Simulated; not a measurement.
Input:

Input:
```yaml
crystal:
  periodic: [false, false, false]
  atoms:
    - {symbol: C, position_ang: [-1.88116160, -1.18629398, 0.06791425]}
    - {symbol: C, position_ang: [-0.91280781, -0.33881298, 0.88856773]}
    - {symbol: C, position_ang: [0.06372466, 0.55210195, 0.08570421]}
    - {symbol: C, position_ang: [0.96078474, 1.26635912, 1.04433622]}
    - {symbol: C, position_ang: [-0.72787585, 1.61180509, -0.71782299]}
    - {symbol: C, position_ang: [0.91110925, -0.26735458, -0.91632325]}
    - {symbol: C, position_ang: [1.72354987, -1.40428395, -0.30412126]}
    - {symbol: H, position_ang: [-2.53149025, -1.76365143, 0.72749209]}
    - {symbol: H, position_ang: [-2.52266539, -0.57442132, -0.56781796]}
    - {symbol: H, position_ang: [-1.35644545, -1.89547074, -0.57437710]}
    - {symbol: H, position_ang: [-1.48405685, 0.31473242, 1.55514965]}
    - {symbol: H, position_ang: [-0.32839683, -0.99243672, 1.54044760]}
    - {symbol: H, position_ang: [1.87542946, 1.72965609, 0.69594745]}
    - {symbol: H, position_ang: [0.64264743, 1.47462121, 2.05744559]}
    - {symbol: H, position_ang: [-0.04504396, 2.28665965, -1.23651415]}
    - {symbol: H, position_ang: [-1.36583023, 1.14053714, -1.46855325]}
    - {symbol: H, position_ang: [-1.35796377, 2.21021108, -0.05758519]}
    - {symbol: H, position_ang: [0.25386228, -0.66357047, -1.69466633]}
    - {symbol: H, position_ang: [1.58814539, 0.42799285, -1.42208092]}
    - {symbol: H, position_ang: [2.36941726, -1.03988493, 0.49710279]}
    - {symbol: H, position_ang: [1.08176641, -2.18025874, 0.11630657]}
    - {symbol: H, position_ang: [2.35668502, -1.87584006, -1.05782646]}
basis:
  gaussian:
    orbitals: STO-3G
magnetization: {spin_polarized: true, initial_magnetization: 1}
correlation: {method: ccsd_t, electrons: outside_noble_gas}
```

Q: Which total energy does the run end on?

A: -271.02036 Eh (CCSD(T)/STO-3G). The basis has 50 functions.

It need not be the lowest isomer of its formula.
